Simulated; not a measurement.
Values are calculated unless marked as measured or tabulated.
The mean radii <r> (bohr) of the occupied orbitals of an atom or ion are listed with their occupations. Code: a radial shooting solver on a logarithmic mesh with Libxc functionals. Model: scalar-relativistic Kohn-Sham, PBE, spin-unpolarised, spherical densities, finite nucleus; Fermi nuclear charge, rms radius of each element as measured or else 0.836 A^(1/3) + 0.57 fm.

| orbital | occ. | <r> |
|---|---|---|
| 1s | 2 | 0.01105 |
| 2s | 2 | 0.04635 |
| 2p | 6 | 0.04520 |
| 3s | 2 | 0.1202 |
| 3p | 6 | 0.1279 |
| 3d | 10 | 0.1173 |
| 4s | 2 | 0.2572 |
| 4p | 6 | 0.2835 |
| 4d | 10 | 0.2927 |
| 4f | 14 | 0.2805 |
| 5s | 2 | 0.5152 |
| 5p | 6 | 0.5887 |
| 5d | 10 | 0.6723 |
| 6s | 2 | 1.089 |
| 6p | 6 | 1.333 |
| 5f | 13 | 0.8661 |

Name the element and its charge.

Answer. Z = 105, dubnium, charge +6: Db6+ in [Rn] 5f13. The 1s radius gives Z: for a bare nucleus <r> = (2 gamma + 1)/(2Z) with gamma = sqrt(1 - (Z/c)^2), 0.01088 bohr for Z = 105, and screening makes it slightly larger (0.01105 here). The occupations add up to 99, and the charge is Z minus that.

Time and hardware: the calculation behind this took 0.23 s of wall time on one thread (processor not recorded).
